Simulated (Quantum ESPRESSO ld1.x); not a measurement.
ld1.x (Quantum ESPRESSO 7.5) input

```
 &input
    zed=91.0,
    iswitch=1,
    rel=1,
    dft='PBESOL',
    config='[Hg] 5f2 6p5.5 6d1.5 7s2',
    prefix='ld1',
    max_out_wfc=37,
    file_charge='ld1.rho',
 /
```

Command: `OMP_NUM_THREADS=1 ld1.x < ld1.in > ld1.out`

Output:

```
     Program LD1 v.7.5 starts

     --------------------------- All-electron run ----------------------------

     scalar relativistic calculation

     atomic number is 91.00
     dft =PBESOL   lsd =0 sic =0 latt =0  beta=0.20 tr2=1.0E-14
     Exchange-correlation= PBESOL
                           (   1   4  10   8   0   0   0)
     mesh =2141 r(mesh) = 100.39782 a.u. xmin = -8.00 dx = 0.00800
     1 Ry =  13.60569312 eV, c = 137.03599908

     n l     nl                  e(Ry)          e(Ha)          e(eV)
     1 0     1S 1( 2.00)     -8306.7804     -4153.3902   -113019.5047
     2 0     2S 1( 2.00)     -1546.7359      -773.3679    -21044.4138
     2 1     2P 1( 6.00)     -1289.1196      -644.5598    -17539.3662
     3 0     3S 1( 2.00)      -389.0559      -194.5280     -5293.3757
     3 1     3P 1( 6.00)      -317.3821      -158.6911     -4318.2036
     4 0     4S 1( 2.00)       -98.4277       -49.2138     -1339.1767
     4 1     4P 1( 6.00)       -75.0162       -37.5081     -1020.6469
     3 2     3D 1(10.00)      -254.3326      -127.1663     -3460.3720
     5 0     5S 1( 2.00)       -21.7453       -10.8727      -295.8600
     5 1     5P 1( 6.00)       -14.5582        -7.2791      -198.0747
     4 2     4D 1(10.00)       -51.1604       -25.5802      -696.0733
     6 0     6S 1( 2.00)        -3.4346        -1.7173       -46.7299
     5 2     5D 1(10.00)        -6.9302        -3.4651       -94.2901
     4 3     4F 1(14.00)       -25.7368       -12.8684      -350.1677
     5 3     5F 1( 2.00)        -0.2451        -0.1226        -3.3349
     6 1     6P 1( 5.50)        -1.7074        -0.8537       -23.2298
     6 2     6D 1( 1.50)        -0.2026        -0.1013        -2.7571
     7 0     7S 1( 2.00)        -0.3228        -0.1614        -4.3916

     final scf error:  8.1E-16 reached in  43 iterations

     Etot =  -54397.691901 Ry,  -27198.845950 Ha, -740118.302603 eV

     Ekin =   63763.450526 Ry,   31881.725263 Ha,  867545.940326 eV
     Encl = -137532.389556 Ry,  -68766.194778 Ha,-1871223.486771 eV
     Eh   =   20283.159125 Ry,   10141.579562 Ha,  275966.438619 eV
     Exc  =    -911.911996 Ry,    -455.955998 Ha,  -12407.194776 eV

     normalization and overlap integrals

     s(1S/1S) =  1.000000  <r> =   0.0139  <r2> =    0.0003  r(max) =   0.0083
     s(1S/2S) = -0.052749
     s(1S/3S) = -0.023069
     s(1S/4S) = -0.011695
     s(1S/5S) = -0.005831
     s(1S/6S) = -0.002612
     s(1S/7S) = -0.000879
     s(2S/2S) =  1.000000  <r> =   0.0582  <r2> =    0.0040  r(max) =   0.0491
     s(2S/3S) = -0.015168
     s(2S/4S) = -0.007310
     s(2S/5S) = -0.003602
     s(2S/6S) = -0.001609
     s(2S/7S) = -0.000541
     s(2P/2P) =  1.000000  <r> =   0.0541  <r2> =    0.0036  r(max) =   0.0418
     s(2P/3P) = -0.011457
     s(2P/4P) = -0.005263
     s(2P/5P) = -0.002477
     s(2P/6P) = -0.000992
     s(3S/3S) =  1.000000  <r> =   0.1502  <r2> =    0.0259  r(max) =   0.1388
     s(3S/4S) = -0.005425
     s(3S/5S) = -0.002569
     s(3S/6S) = -0.001138
     s(3S/7S) = -0.000382
     s(3P/3P) =  1.000000  <r> =   0.1543  <r2> =    0.0276  r(max) =   0.1410
     s(3P/4P) = -0.004460
     s(3P/5P) = -0.002017
     s(3P/6P) = -0.000802
     s(4S/4S) =  1.000000  <r> =   0.3259  <r2> =    0.1198  r(max) =   0.3089
     s(4S/5S) = -0.001874
     s(4S/6S) = -0.000809
     s(4S/7S) = -0.000271
     s(4P/4P) =  1.000000  <r> =   0.3507  <r2> =    0.1396  r(max) =   0.3293
     s(4P/5P) = -0.001505
     s(4P/6P) = -0.000584
     s(3D/3D) =  1.000000  <r> =   0.1403  <r2> =    0.0230  r(max) =   0.1155
     s(3D/4D) = -0.003279
     s(3D/5D) = -0.001306
     s(3D/6D) = -0.000337
     s(5S/5S) =  1.000000  <r> =   0.6817  <r2> =    0.5193  r(max) =   0.6448
     s(5S/6S) = -0.000531
     s(5S/7S) = -0.000175
     s(5P/5P) =  1.000000  <r> =   0.7680  <r2> =    0.6617  r(max) =   0.7154
     s(5P/6P) = -0.000375
     s(4D/4D) =  1.000000  <r> =   0.3643  <r2> =    0.1527  r(max) =   0.3346
     s(4D/5D) = -0.001086
     s(4D/6D) = -0.000275
     s(6S/6S) =  1.000000  <r> =   1.5040  <r2> =    2.5257  r(max) =   1.3787
     s(6S/7S) = -0.000097
     s(5D/5D) =  1.000000  <r> =   0.9065  <r2> =    0.9333  r(max) =   0.8131
     s(5D/6D) = -0.000169
     s(4F/4F) =  1.000000  <r> =   0.3623  <r2> =    0.1539  r(max) =   0.2897
     s(4F/5F) = -0.000495
     s(5F/5F) =  1.000000  <r> =   1.5693  <r2> =    3.1265  r(max) =   1.1109
     s(6P/6P) =  1.000000  <r> =   1.8528  <r2> =    3.8632  r(max) =   1.6440
     s(6D/6D) =  1.000000  <r> =   3.2014  <r2> =   12.1842  r(max) =   2.4330
     s(7S/7S) =  1.000000  <r> =   4.0380  <r2> =   18.3933  r(max) =   3.4873

     ------------------------ End of All-electron run ------------------------
```

Run on one thread of a shared host, so times are rough (Intel(R) Xeon(R) Processor @ 2.60GHz): 0.92 s of CPU time, 0.97 s wall, 43 iterations on 2141 mesh points.
